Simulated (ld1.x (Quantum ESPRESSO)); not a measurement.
**Np, TM: configuration errors across variants**

- Element: neptunium (Np)
- Generator: ld1.x (Quantum ESPRESSO) 7.5
- Type: norm-conserving Troullier–Martins (Kleinman–Bylander form)
- Functional: PBE
- Relativity: scalar-relativistic
- Frozen core: [Xe] 4f14 5d10 6s2
- Valence charge: 13
- Reference configuration: 5f4 6p6 6d1 7s2 7p0
- Partial waves: 7s (bound): rc 3.30 bohr; 6p (bound): rc 2.00 bohr; 6d (bound): rc 2.60 bohr; 5f (bound): rc 1.35 bohr
- Local potential: all-electron potential smoothed inside 1.20 bohr (lloc = -1)
- Core correction: a·sin(br)/r model core inside 1.00 bohr

All-electron excitation energies from the reference (eV): (1) 5f4 6p6 6d1 7s1 7p0 6.817; (2) 5f4 6p6 6d0 7s0 7p0 37.419; (3) 5f4 6p6 6d0 7s2 7p0 5.378; (4) 5f3 6p6 6d0 7s0 7p0 71.622.

Tests that are not counted but printed errors over 1 eV. “base”: 5f3 6p6 6d2 7s1 7p0 (solver errors, printed error -1122 eV); 5f3 6p6 6d2 7s2 7p0 (solver errors, printed error -1053 eV); 1 more. “wave 5f (bound): rc 1.35 bohr becomes 5f (bound): rc 1.10 bohr”: 5f3 6p6 6d2 7s1 7p0 (solver errors, printed error -1120 eV); 5f3 6p6 6d2 7s2 7p0 (solver errors, printed error -1066 eV); 1 more. “core correction a·sin(br)/r model core inside 0.98 bohr”: 5f3 6p6 6d2 7s1 7p0 (solver errors, printed error -1139 eV); 5f3 6p6 6d2 7s2 7p0 (solver errors, printed error -1053 eV); 1 more. “wave 6d (bound): rc 2.60 bohr becomes 6d (bound): rc 2.06 bohr”: 5f3 6p6 6d2 7s2 7p0 (solver errors, printed error -1048 eV); 5f3 6p6 6d2 7s1 7p0 (solver errors, printed error -983 eV); 1 more.

2 further variants failed, have other tests or another functional or relativity, and are left out.

A true bound ghost makes a file unfit for plane-wave use even where its test errors are small: the radial tests pick states by their node count and pass the ghost by. Where a test does run into it, the solver fails or the error is huge.

Errors AE − PS in meV (a dash: test not solved or not reliable):

| change | (1) | (2) | (3) | (4) | bound ghosts |
| --- | --- | --- | --- | --- | --- |
| base | -6.7 | -33 | +1.8 | +123 | s, p, d |
| wave 5f (bound): rc 1.35 bohr becomes 5f (bound): rc 1.10 bohr | -6.7 | -33 | +1.7 | +124 | s, p, d |
| core correction a·sin(br)/r model core inside 0.98 bohr | -6.7 | -33 | +1.8 | +123 | s, p, d |
| wave 6d (bound): rc 2.60 bohr becomes 6d (bound): rc 2.06 bohr | -6.7 | -32 | +2.1 | +125 | s, p, d |

Question: Give the same row for: local potential all-electron potential smoothed inside 3.96 bohr (lloc = -1).

Answer: -6.9, -48, +2.0, -158; bound ghosts: none.

Run times: 5 timed runs behind this took 2.3 to 3.6 s of wall time each (median 3.1 s), on one thread (processor not recorded).
